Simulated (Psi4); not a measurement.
The aim was a calculation of C2H3O2, doublet, at a GFN2-xTB geometry with R2SCAN/6-311G** (Psi4 1.11).

The Psi4 input:
```
memory 2 GB

molecule {
0 2
C     0.04765939    0.08243276   -0.05118241
O     0.27214038    1.15850639   -0.57845970
O    -1.15674511   -0.20174152    0.49367599
H    -1.74941322    0.55735887    0.38773571
C     0.98018779   -0.98897084    0.06432854
H     0.69019151   -1.90286014    0.54732555
H     1.96897649   -0.86938916   -0.33566831
}

set {
  basis 6-311g**
}

energy('r2scan')
print_variables()
```

What the program printed (banner, timings and long lists left out):

```
  Energy threshold   = 1.00e-06
  Density threshold  = 1.00e-06
  Integral threshold = 1.00e-12

  ==> Primary Basis <==

  Basis Set: 6-311G**
    Blend: 6-311G**
    Number of shells: 44
    Number of basis functions: 90
    Number of Cartesian functions: 94
    Spherical Harmonics?: true
    Max angular momentum: 2

Traceback (most recent call last):
  File "psi4", line 375, in <module>
  File "<string>", line 27, in <module>
  File "site-packages/psi4/driver/driver.py", line 533, in energy
  File "site-packages/psi4/driver/procrouting/proc.py", line 2760, in run_scf
  File "site-packages/psi4/driver/procrouting/proc.py", line 1939, in scf_helper
  File "site-packages/psi4/driver/procrouting/proc.py", line 1438, in scf_wavefunction_factory

RuntimeError:
Fatal Error: RHF: RHF reference is only for singlets.
The most recent 5 function calls were:

psi::PsiException::PsiException(std::__cxx11::basic_string<char, std::char_traits<char>, std::allocator<char> >, char const*, int)

Printing out the relevant lines from the Psithon --> Python processed input file:
    H     0.69019151   -1.90286014    0.54732555
    H     1.96897649   -0.86938916   -0.33566831
    """)
    core.IO.set_default_namespace("")
    core.set_global_option("BASIS", "6-311g**")
--> energy('r2scan')
    print_variables()

!----------------------------------------------------------------------------------!
!                                                                                  !
! Fatal Error: RHF: RHF reference is only for singlets.                            !
! The most recent 5 function calls were:                                           !
! psi::PsiException::PsiException(std::__cxx11::basic_string<char,                 !
!     std::char_traits<char>, std::allocator<char> >, char const*, int)            !
!                                                                                  !
!----------------------------------------------------------------------------------!
```

Question: Diagnose this run.

Answer: The reference was left at its restricted default for an open shell. The program stops before any SCF cycle: `Fatal Error: RHF: RHF reference is only for singlets.`. Mend: set reference uhf or uks.
```diff
   basis 6-311g**
+  reference uks
 }
```
The mended run converges to -228.37336 Eh.
